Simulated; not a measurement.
All-electron atom: Rn2+ in [Hg] 6p4.

Method: scalar-relativistic Kohn-Sham, r2SCAN, spin-polarised, spherical densities, finite nucleus; open shells are filled with parallel spins first (spin-orbit coupling, left out, can overturn this in heavy ions); meta-GGA in the generalised Kohn-Sham scheme; Fermi nuclear charge, rms radius 5.6915 fm; computed with a radial shooting solver on a logarithmic mesh with Libxc functionals.

Energy parts (eV):
total: -640802.13
kinetic: 734334.32
electron-nucleus: -1605624.65
Hartree: 241902.46
exchange-correlation: -11414.26

Orbitals (lengths in bohr, moments of r in powers of bohr; r(max) is where P^2 peaks):
orbital,occ.,eigenvalue (eV),r(max)
1s up,1,-98689.17,0.009126
1s down,1,-98689.09,0.009126
2s up,1,-18020.85,0.05340
2s down,1,-18020.84,0.05340
2p up,3,-15286.05,0.04490
2p down,3,-15286.00,0.04490
3s up,1,-4447.931,0.1506
3s down,1,-4447.906,0.1506
3p up,3,-3671.517,0.1518
3p down,3,-3671.482,0.1518
3d up,5,-2924.794,0.1240
3d down,5,-2924.758,0.1240
4s up,1,-1083.464,0.3374
4s down,1,-1083.394,0.3374
4p up,3,-828.2338,0.3574
4p down,3,-828.1629,0.3574
4d up,5,-546.0317,0.3621
4d down,5,-545.9503,0.3621
4f up,7,-239.0198,0.3216
4f down,7,-238.9278,0.3216
5s up,1,-225.1059,0.7207
5s down,1,-224.8965,0.7209
5p up,3,-150.6666,0.8005
5p down,3,-150.5308,0.8009
5d up,5,-67.2904,0.9333
5d down,5,-67.0294,0.9331
6s up,1,-41.9683,1.642
6s down,1,-40.0845,1.627
6p up,3,-26.1085,1.984
6p down,1,-24.0077,1.978

The highest occupied level is 6p down at -24.008 eV. The electron density at the nucleus is 4.092e+06 e/bohr^3 (large components only). The spin density at the nucleus is -20.45 e/bohr^3 (1s -1.93, 2s 0.89, 3s 1.26, 4s 1.20, 5s 5.12, 6s -27.01). Spin moment in Bohr magnetons: 2. Summed over all electrons, <r^2> = 55.82 bohr^2, which gives a Langevin (diamagnetic) susceptibility term of -44.2 x 10^-6 cm^3/mol. The density falls to 0.001 e/bohr^3 at r = 3.99 bohr.

Run time: the calculation behind this took 0.3 s on one thread (processor not recorded).
